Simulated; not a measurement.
Input (B2PLYP/def2-TZVPD):

Input:
```yaml
crystal:
  periodic: [false, false, false]
  atoms:
    - {symbol: C, position_ang: [2.51877549, -0.25736587, 0.21660325]}
    - {symbol: C, position_ang: [1.15759880, -0.37143427, 0.20793540]}
    - {symbol: C, position_ang: [0.20241614, 0.61978070, -0.25866838]}
    - {symbol: C, position_ang: [-1.14764683, 0.58559799, -0.30021225]}
    - {symbol: C, position_ang: [-2.01532063, -0.55298305, 0.15415027]}
    - {symbol: H, position_ang: [2.76363021, 0.75080772, -0.20703965]}
    - {symbol: H, position_ang: [0.70520986, -1.29680423, 0.58659423]}
    - {symbol: H, position_ang: [0.67410695, 1.53038168, -0.63129007]}
    - {symbol: H, position_ang: [-1.67564309, 1.45154281, -0.69549726]}
    - {symbol: H, position_ang: [-2.71143851, -0.24929077, 0.94805882]}
    - {symbol: H, position_ang: [-2.63398510, -0.95149831, -0.66175544]}
    - {symbol: H, position_ang: [-1.41681820, -1.37671172, 0.54207964]}
basis:
  gaussian:
    orbitals: def2-TZVPD
hamiltonian:
  xc: {name: B2PLYP}
total_charge: -1
magnetization: {spin_polarized: false}
correlation: {electrons: outside_noble_gas}
```

Output:

```
Functional definition: B2PLYP
integrals: 0.61 GiB planned
1694 factors; integrals over basis functions are off by at most 9.8e-4 eV
mean field: 1.52 GiB planned
mean field evaluation 1: about -5281.3400 eV, gradient 4.1e1 eV
mean field evaluation 2: about -5281.3665 eV, gradient 4.1e1 eV
mean field evaluation 4: about -5283.6427 eV, gradient 2.7e1 eV
mean field evaluation 8: about -5286.1220 eV, gradient 2.9e-1 eV
mean field evaluation 16: about -5286.1231 eV, gradient 3.7e-4 eV
mean field -5286.12307968 eV, -194.2614401152 hartree, gradient 5.7e-6 eV, S^2 0.000000; 0 other end points of the search recorded, 0 dependent functions left out
5 core orbitals not correlated
reference -5286.12327242 eV, -194.2614471983 hartree; 14, 14 occupied and 229, 229 virtual orbitals, 1694 factors
second order -27.42212945 eV of doubles, -0.00000000 eV of singles
Total energy: -5293.52724737 eV, -194.5335382592 hartree
```
